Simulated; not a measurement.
Species: AlO$_{2}$H$_{5}$, charge 0, singlet. AlO2H5 (SMILES O.[AlH2][OH]).
B3LYP-D3(BJ)/def2-TZVP minimum from the program:
```
Al
O 1 1.7449
H 2 0.9569 1 123.62
H 1 1.5839 2 117.06 3 25.48
H 1 1.5888 4 120.76 2 153.26
O 1 2.0145 4 107.55 5 111.69
H 6 0.9660 1 115.25 4 -128.44
H 6 0.9753 7 108.30 1 106.62
```

Total energies in hartree. Radicals and triplets start from unrestricted determinants; spin-orbit coupling is neglected. Cores are frozen in correlated methods. No relativity. For partners of very few electrons the exact lower level stands in for a higher one.

| species | HF/cc-pV(T+d)Z | CCSD(T)/cc-pV(T+d)Z | HF/cc-pV(Q+d)Z | CCSD(T)/cc-pV(Q+d)Z | CCSD(T)/cc-pV(D+d)Z | CCSDT(Q)/cc-pV(D+d)Z |
|---|---|---|---|---|---|---|
| 1: AlO2H5 (SMILES O.[OH][AlH2]) | -394.69957 | -395.34036 | -394.71635 | -395.40085 | -395.14026 | -395.14203 |
| 2: Al (doublet) | -241.87908 | -241.93131 | -241.88044 | -241.93374 | -241.92191 | -241.92229 |
| 3: H (doublet) | -0.49981 | -0.49981 | -0.49995 | -0.49995 | -0.49928 | -0.49928 |
| 4: O (triplet) | -74.81176 | -74.97396 | -74.81729 | -74.99357 | -74.90995 | -74.91013 |

Task: Work out the atomisation energy (electronic, to ground-state atoms) in kcal/mol: take Hartree-Fock from cc-pV(Q+d)Z, extrapolate the CCSD(T) correlation energy as X^-3 (X = 3, 4), and add CCSDT(Q) - CCSD(T) in cc-pV(D+d)Z. 1 hartree = 627.51 kcal/mol.

Result: 
Species 1: correlation (64·(-0.68450) - 27·(-0.64079))/37 = -0.71640; step -0.00177; E1 = -394.71635 + (-0.71640) + (-0.00177) = -395.43452
Species 2: correlation (64·(-0.05330) - 27·(-0.05223))/37 = -0.05408; step -0.00038; E2 = -241.88044 + (-0.05408) + (-0.00038) = -241.93490
Species 3: correlation (64·(0.00000) - 27·(0.00000))/37 = 0.00000; step +0.00000; E3 = -0.49995 + (0.00000) + (+0.00000) = -0.49995
Species 4: correlation (64·(-0.17628) - 27·(-0.16220))/37 = -0.18655; step -0.00018; E4 = -74.81729 + (-0.18655) + (-0.00018) = -75.00402
-1·E1 +1·E2 +5·E3 +2·E4 = 0.99183 hartree = 622.4 kcal/mol.
